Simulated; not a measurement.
A set of 12 reactions (substitution), with CCSD(T)/CBS values in kJ/mol:

| reaction | ΔE |
| --- | --- |
| `C=C[SiH](Br)C=C` + `CN[SiH2]Cl` → `C=CN(C)[SiH2]Cl` + `C=C[SiH2]Br` | 35.3 |
| `C[O][Ga]([O]C)[O]C` + `C[SeH]` → `C[Se]C` + `C[O][Ga]([OH])[O]C` | -65.0 |
| `C=C[SiH](Cl)C=C` + `O[Si](Cl)(Cl)Cl` → `C=CO[Si](Cl)(Cl)Cl` + `C=C[SiH2]Cl` | 77.1 |
| `C=CCOB(O)O` + `OCF` → `C=CCOCF` + `OB(O)O` | -12.5 |
| `N#CCC(F)(F)F` + `CCO` → `CCOCC#N` + `FC(F)F` | 50.8 |
| `CCCCC` + `[CH2]1[NH][GeH2]1` → `C[N]1[CH2][GeH2]1` + `CCCC` | 24.6 |
| `[CH3][Sb]([CH3])[OH]` + `C[NH][ZnH]` → `C[N](C)[ZnH]` + `[CH3][SbH][OH]` | 68.6 |
| `CCCOC` + `C[NH][SnH]([F])[Cl]` → `CC[N](C)[SnH]([F])[Cl]` + `COC` | 26.4 |
| `C[BH][GaH2]` + `[OH][SnH]([OH])[Cl]` → `C[O][SnH]([OH])[Cl]` + `[BH2][GaH2]` | 105.9 |
| `B[CH2][Al]([CH3])[CH3]` + `[OH][Sb]([F])[F]` → `C[O][Sb]([F])[F]` + `B[CH2][AlH][CH3]` | 99.5 |
| `FC(F)(F)O[SiH3]` + `C=CCS` → `C=CCSC(F)(F)F` + `O[SiH3]` | 20.3 |
| `C=C([SiH3])CF` + CH₃SH → `C=C([SiH3])SC` + `CF` | 4.5 |

Isolated molecules relaxed with PBE0-D4/def2-TZVP; ΔE leaves out vibrations. CBS: MP2 limit from def2 TZ/QZ plus the TZ coupled-cluster correction, frozen cores. This one scheme is used for every species. Functionals use def2-TZVPP. B3LYP here is the variant with VWN-RPA as its local correlation; programs differ in this. def2 core potentials past Kr. For Br, Ga, Ge, Sb, Se, Sn outer-core shells are correlated without core-valence functions, which leaves a few kJ/mol of doubt a bond. Scalar relativity is left out up to krypton. Each species was taken in one conformer, which may not be the lowest.

Problem. Give the mean, mean absolute and largest difference (level minus CCSD(T)/CBS, kJ/mol) for: PBE-D4, r2SCAN-D4, PBE0-D4, B3LYP-D4, ωB97X-V, B2PLYP, PBE0, B3LYP, HF/def2-TZVPP, MP2/def2-TZVPP, SCS-MP2/def2-TZVPP, MP2/def2-QZVPP, MP2/CBS(def2), CCSD/CBS(def2). (Best estimate.)

Solution. Computed: 
```csv
level,mean,mean absolute,largest
PBE-D4,-3.8,5.2,-11.2
r2SCAN-D4,-1.4,3.5,-9.0
PBE0-D4,-1.3,3.6,-10.1
B3LYP-D4,-3.5,5.4,-11.0
ωB97X-V,-1.7,5.1,-10.0
B2PLYP,-1.0,4.0,-7.3
PBE0,0.1,4.4,-10.2
B3LYP,-0.9,6.3,-10.5
HF/def2-TZVPP,1.9,12.1,33.1
MP2/def2-TZVPP,-0.7,2.6,-5.7
SCS-MP2/def2-TZVPP,-1.5,2.8,5.6
MP2/def2-QZVPP,-0.3,3.4,-7.6
MP2/CBS(def2),0.0,4.4,-9.0
CCSD/CBS(def2),1.2,1.6,4.7
```

The largest T1 diagnostic in the set is 0.015, for `C[NH][ZnH]` (customary mark 0.02).

CCSD(T)/CBS is a level of theory with its own doubt, and the functionals carry their triple-zeta basis error, so these figures describe this set and don't rank the functionals.

Wall times of runs on species here (5 to 17 atoms): PBE-D4/def2-TZVPP single point (48 runs), 0.4 to 13 s each on 2 to 4 threads, plus one NVIDIA H100 GPU for 10 of the runs; r2SCAN-D4/def2-TZVPP single point (48 runs), 0.65 to 13 s each on 2 to 4 threads, plus one NVIDIA H100 GPU for 10 of the runs; CCSD(T)/def2-QZVPP single point (5 runs), 11 to 44 s each on 2 to 4 threads, plus one NVIDIA H100 GPU for 2 of the runs; PBE0-D4/def2-TZVP vibrational analysis (33 runs), 7.5 s to 3.6 min each on 2 to 4 threads, plus one NVIDIA H100 GPU for 5 of the runs. They ran on various AMD EPYC, Arm Neoverse and Intel Xeon processors (where recorded). Some hosts and some GPUs were shared with other jobs. The program was a development build.
